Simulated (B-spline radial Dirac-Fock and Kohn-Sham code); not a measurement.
Total conversion coefficients at 100 keV, Hf to Rn

Level of theory: a Dirac-Hartree-Slater potential of the neutral atom with a Latter tail (no hole, which puts coefficients of high multipoles low close above an edge), finite nucleus with surface currents; a B-spline atomic structure program. Subshells within 1 keV of threshold and pair formation are left out.

```csv
Z,element,E1,E4,M1,M3,M5
72,Hf,0.359,1300,4.04,285,44500
73,Ta,0.368,1400,4.40,307,49100
74,W,0.376,1510,4.79,331,54300
75,Re,0.384,1630,5.22,356,60000
76,Os,0.392,1750,5.68,384,66200
77,Ir,0.400,1880,6.19,414,73100
78,Pt,0.408,2030,6.74,446,80700
79,Au,0.416,2180,7.35,480,89100
80,Hg,0.424,2340,8.00,518,98300
81,Tl,0.431,2520,8.72,559,108000
82,Pb,0.439,2700,9.50,604,120000
83,Bi,0.446,2900,10.4,652,132000
84,Po,0.454,3110,11.3,704,145000
85,At,0.461,3340,12.3,762,160000
86,Rn,0.468,3580,13.4,823,176000
```

Values without a named source are computed, but for edge energies of neutral atoms, which are taken from tables.
